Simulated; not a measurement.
Cartesian coordinates (Å):
```xyz
5

O      2.5617    -0.6816     0.0492
C      1.4825    -0.9775     0.1559
B     -1.3490     0.5411    -0.0657
O     -0.7049     1.5245    -0.3056
H     -1.9904    -0.4065     0.1663
```
A weakly bound complex of two molecules, CO and HBO. Charge 0, multiplicity 1.

These are frozen-core CCSD(T)/cc-pVTZ // B3LYP-D3(BJ)/def2-TZVP values and carry that method's errors.

| Quantity | Result |
|---|---|
| HF energy | -212.98525 Ha |
| MP2 correlation energy | -0.68671 Ha |

**Question.** Estimate the CCSD correlation energy, the (T) correction, the total energy and the T1 diagnostic.

**Answer.** 
* **CCSD correlation energy**: -0.69288 Ha
* **(T) correction**: -0.03160 Ha
* **CCSD(T) total energy**: -213.70973 Ha
* **T1 diagnostic**: 0.019
